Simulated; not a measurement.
Reaction (ligand exchange at a Ge–C bond): `NC[CH2][GeH3]` + `O=C[SeH]` → `O=C[Se][GeH3]` + `CCN`

Isolated molecules relaxed with PBE0-D4/def2-TZVP; ΔE leaves out vibrations. CCSD(T)/CBS is the MP2 limit (def2-TZVPP, def2-QZVPP) plus CCSD(T) − MP2 in def2-TZVPP, frozen cores. Functionals use def2-TZVPP. For Ge, Se outer-core shells are correlated without core-valence functions, which leaves a few kJ/mol of doubt a bond. Scalar relativity is left out up to krypton. One conformer a species, not always the lowest.

`NC[CH2][GeH3]`:

Cartesian coordinates in Å:
```
N -0.428 -0.934 -1.961
C 0.323 -0.453 -0.811
C -0.601 0.226 0.183
Ge 0.342 0.996 1.717
H 0.189 -1.366 -2.638
H -1.092 -1.643 -1.673
H 1.060 0.270 -1.177
H 0.893 -1.243 -0.296
H -1.162 1.019 -0.319
H -1.335 -0.489 0.569
H -0.651 1.692 2.664
H 1.082 -0.103 2.504
H 1.379 2.030 1.239
```

`O=C[SeH]`:

```xyz
5

O     1.513   -0.606    0.713
C     0.474   -0.104    0.425
Se   -0.360   -0.333   -1.297
H    -0.112    0.538    1.107
H    -1.514    0.505   -0.949
```

`O=C[Se][GeH3]`:

Cartesian coordinates in Å:
```
O -1.128 0.127 -1.502
C -1.642 -0.386 -0.554
Se -0.792 -0.680 1.143
Ge 1.256 0.288 0.445
H -2.684 -0.753 -0.554
H 1.014 1.751 0.068
H 1.817 -0.522 -0.726
H 2.159 0.176 1.680
```

`CCN`:

Cartesian coordinates in Å:
```
C -0.552 -0.867 0.307
C 0.550 -0.047 -0.346
N 0.431 1.395 -0.208
H -0.393 -1.940 0.160
H -1.530 -0.613 -0.113
H -0.592 -0.679 1.384
H 0.595 -0.277 -1.416
H 1.521 -0.342 0.064
H 0.416 1.655 0.772
H -0.446 1.715 -0.604
```

```
             level  ΔE (kJ/mol)
         r2SCAN-D4        -88.2
           PBE0-D4        -88.0
               PBE        -86.2
              PBE0        -87.5
SCS-MP2/def2-TZVPP        -84.2
      HF/CBS(def2)        -90.7
     MP2/CBS(def2)        -87.2
    CCSD/CBS(def2)        -83.4
```

(1) What does CCSD(T)/CBS give? (Estimate.)

Largest T1 diagnostic among the species: 0.015.

Answers

(1) Computed: -84.0 kJ/mol. The listed levels differ from it by -4.2, -4.0, -2.2, -3.5, -0.2, -6.7, -3.2, 0.6 kJ/mol.

In def2-TZVPP, CCSD(T) changes the Hartree–Fock value by +8.8 kJ/mol (the triples alone add −0.6 kJ/mol) and MP2 changes it by +5.6 kJ/mol.

CCSD(T)/CBS has its own doubt, a few kJ/mol and more with outer-core shells, so smaller differences from it don't rank the levels.

Wall-clock times of runs on species here (5 to 13 atoms): PBE0-D4/def2-TZVPP single point (4 runs), 1.2 to 3.3 s each on 2 to 4 threads; r2SCAN-D4/def2-TZVPP single point (4 runs), 2 to 5 s each on 2 to 4 threads; MP2/def2-QZVPP single point (4 runs), 8.5 to 25 s each on 2 to 4 threads; PBE0-D4/def2-TZVP relaxation (4 runs), 7.5 to 31 s each on 2 to 4 threads; PBE0-D4/def2-TZVP vibrational analysis (2 runs), 47 to 69 s each on 2 threads; CCSD(T)/def2-TZVPP single point (4 runs), 19 s to 3.4 min each on 2 to 4 threads. They ran on Arm Neoverse N1 or Arm Neoverse V2 (where recorded). Some hosts were shared, so the times are rough. The program was a development build.
